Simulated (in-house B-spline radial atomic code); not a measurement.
**Binding energies in Cf II (Cf+)**

NIST's tabulated ground configuration is [Rn] 5f10 7s1; each binding energy is the energy of the ion with one electron taken from that subshell, relaxed, less that of the parent. All numbers are computed (Dirac-Hartree-Fock, average of configuration; Fermi nucleus of rms radius 5.84348 fm) with a B-spline radial code for spherical atoms, not measured. Energies include first-order Breit, QED and recoil terms.

```
subshell  X-ray name  binding energy (eV)  -ε (eV)  relaxation (eV)
   2p1/2          L2              25119.3  25328.3             75.2
   2p3/2          L3                19917  20057.0             67.8
   3p1/2          M2               6365.7   6436.3             42.5
   3p3/2          M3               5137.4   5190.3             38.4
   3d3/2          M4               4497.4   4550.2             42.3
   3d5/2          M5               4260.6   4308.9             41.0
   4p1/2          N2               1641.3   1669.2             21.1
   4p3/2          N3               1308.2   1330.2             18.9
   4d3/2          N4               1007.3   1028.4             19.3
   4d5/2          N5                947.5    967.2             18.7
   5p1/2          O2                353.8    364.7              9.4
   5p3/2          O3                270.7    279.4              8.0
   5d3/2          O4                152.6    159.9              7.1
   5d5/2          O5                140.1    146.7              6.6
   6p1/2          P2                45.67    47.96             2.04
   6p3/2          P3                32.16    33.58             1.36
      5f           -                13.78    17.36             3.72
      7s           -                11.24    11.32             0.05
```

Relaxation = -ε minus the binding energy without Breit, QED and recoil terms.

Emission lines follow as differences of binding energies, with λ = 12398.42 eV·Å / E:

```
 line          holes  energy (eV)  wavelength (Å)
L3-M5  2p3/2 → 3d5/2      15656.4         0.79191
L2-M4  2p1/2 → 3d3/2      20621.9         0.60123
L2-N4  2p1/2 → 4d3/2      24112.0          0.5142
```

Task: What does it cost to remove both a 4d5/2 and a 5p1/2 electron?

Result: 1325.7 eV, which is 24.39 eV more than the two single binding energies together.

Task: What does it cost to remove both a 4p3/2 and a 6p1/2 electron?

Result: 1367.7 eV, which is 13.84 eV more than the two single binding energies together.

Task: What does it cost to remove both a 3p3/2 and a 4d3/2 electron?

Result: 6192.2 eV, which is 47.44 eV more than the two single binding energies together.

Cost: 40 timed runs behind this took 2 to 2.9 s of wall time each (median 2.2 s), on one thread (processor not recorded).
